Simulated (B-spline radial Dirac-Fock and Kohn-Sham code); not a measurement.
**Bk⁴⁰⁺: scattering cross sections and density moments**

System: Bk⁴⁰⁺ in the configuration [Kr] 4d10 4f11.

Input of the calculation (task.json; shells as n, l, electrons):

```json
{"items": [{
  "Z": 97,
  "q": 40,
  "cfg": [[1, 0, 2], [2, 0, 2], [2, 1, 6], [3, 0, 2], [3, 1, 6], [3, 2, 10], [4, 0, 2], [4, 1, 6], [4, 2, 10], [4, 3, 11]],
  "A": 247,
  "rrms": 5.8153,
  "do": ["scatter"],
  "s": [0.0, 0.07, 0.08, 0.1, 0.12, 0.14, 0.17, 0.21, 0.25, 0.31, 0.37, 0.45, 0.54, 0.65, 0.78, 0.95, 1.14, 1.38, 1.67, 2.01, 2.43, 2.93, 3.54],
  "pz": [0, 0.1, 0.14, 0.2, 0.29, 0.42, 0.6, 0.85, 1.2, 1.7, 2.5, 3.6, 5.1, 7.3, 10.0, 15.0, 21.0, 30.0, 44.0, 62.0, 89.0],
  "hv_scatter": [5000, 8047.8, 10000, 30000, 50000, 200000, 500000, 1000000]
}]}
```

Launch: `python xray_run.py task.json out`

The computed values come from a radial atomic solver: Dirac-Fock densities.

- Sum of ⟨r⟩: 11.67 bohr
- Sum of ⟨r²⟩: 3.486 bohr²
- Sum of ⟨1/r⟩: 811.87 per bohr
- Langevin diamagnetic susceptibility: -2.76 × 10⁻⁶ cm³/mol
- Lamb shielding (α²/3)Σ⟨1/r⟩: 14410 ppm

Coherent scattering is the Thomson cross section weighted by f₀², without anomalous dispersion; incoherent scattering is Klein-Nishina weighted by S. The Lamb formula is the non-relativistic shielding expression. Electron correlation is left out. A dash stands where the photon energy is too low for the impulse approximation behind that column.

```tsv
hν (keV)	coherent (b)	incoherent (b)	incoherent per electron (b)
5	2012	–	–
8.0478	1810	–	–
10	1659	–	–
30	599.7	11.78	0.207
50	304.8	16.54	0.290
200	31.85	19.91	0.349
500	6.043	15.66	0.275
1000	1.616	11.78	0.207
```

Incoherent scattering overtakes coherent scattering between 200 and 500 keV.
